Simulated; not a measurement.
All-electron atom: Cd II in [Kr] 4d10 5s1. Method: scalar-relativistic Kohn-Sham, LB94 model potential, spin-polarised, spherical densities, finite nucleus; open shells are filled with parallel spins first (spin-orbit coupling, left out, can overturn this in heavy ions); Fermi nuclear charge, rms radius 4.6087 fm; computed with a radial shooting solver on a logarithmic mesh with Libxc functionals.

Normalised radial functions P(r) = r R(r), r in bohr:

r	4s up	5s up
0.001398	0.0665	0.0218
0.001628	0.0757	0.0248
0.00188	0.0856	0.0281
0.002171	0.0964	0.0316
0.002507	0.1085	0.0356
0.002896	0.1216	0.0399
0.003371	0.1368	0.0449
0.003893	0.1523	0.0500
0.004496	0.1687	0.0554
0.005192	0.1860	0.0610
0.005997	0.2037	0.0668
0.006981	0.2223	0.0729
0.008062	0.2393	0.0785
0.009311	0.2547	0.0835
0.01075	0.2674	0.0877
0.01252	0.2764	0.0907
0.01446	0.2790	0.0915
0.0167	0.2738	0.0898
0.01928	0.2587	0.0848
0.02227	0.2315	0.0759
0.02592	0.1877	0.0614
0.02994	0.1303	0.0425
0.03458	0.0571	0.0185
0.03993	-0.0305	-0.0103
0.04612	-0.1290	-0.0426
0.05369	-0.2374	-0.0781
0.062	-0.3341	-0.1098
0.07161	-0.4118	-0.1351
0.0827	-0.4553	-0.1490
0.09551	-0.4494	-0.1466
0.1112	-0.3761	-0.1218
0.1284	-0.2382	-0.0757
0.1483	-0.0409	-0.0102
0.1713	0.1934	0.0670
0.1978	0.4272	0.1431
0.2303	0.6206	0.2041
0.2659	0.7014	0.2261
0.3071	0.6441	0.2003
0.3547	0.4357	0.1232
0.4096	0.0969	0.0041
0.4768	-0.3399	-0.1420
0.5507	-0.7443	-0.2652
0.636	-1.0572	-0.3392
0.7345	-1.2240	-0.3396
0.8483	-1.2288	-0.2577
0.9875	-1.0847	-0.0933
1.14	-0.8614	0.1093
1.317	-0.6149	0.3222
1.521	-0.3937	0.5105
1.771	-0.2171	0.6522
2.045	-0.1087	0.7158
2.362	-0.0475	0.7083
2.728	-0.0178	0.6395
3.15	-0.0056	0.5279
3.667	-0.0013	0.3891
4.235	-0.0003	0.2622
4.891	0.0000	0.1574
5.649	0.0000	0.0830
6.524	0.0000	0.0378
7.595	0.0000	0.0138
8.771	0.0000	0.0043
10.13	0.0000	0.0011

4s up: eigenvalue -121.49 eV, 3 radial nodes at r = 0.0381, 0.152, 0.424 bohr, <r> = 0.878 bohr, 90 % of the charge inside 1.28 bohr. 5s up: eigenvalue -19.096 eV, 4 radial nodes at r = 0.0380, 0.151, 0.411, 1.06 bohr, <r> = 2.51 bohr, 90 % of the charge inside 3.69 bohr.

Time and hardware: the calculation behind this took 9.5 s of wall time on one thread (processor not recorded).
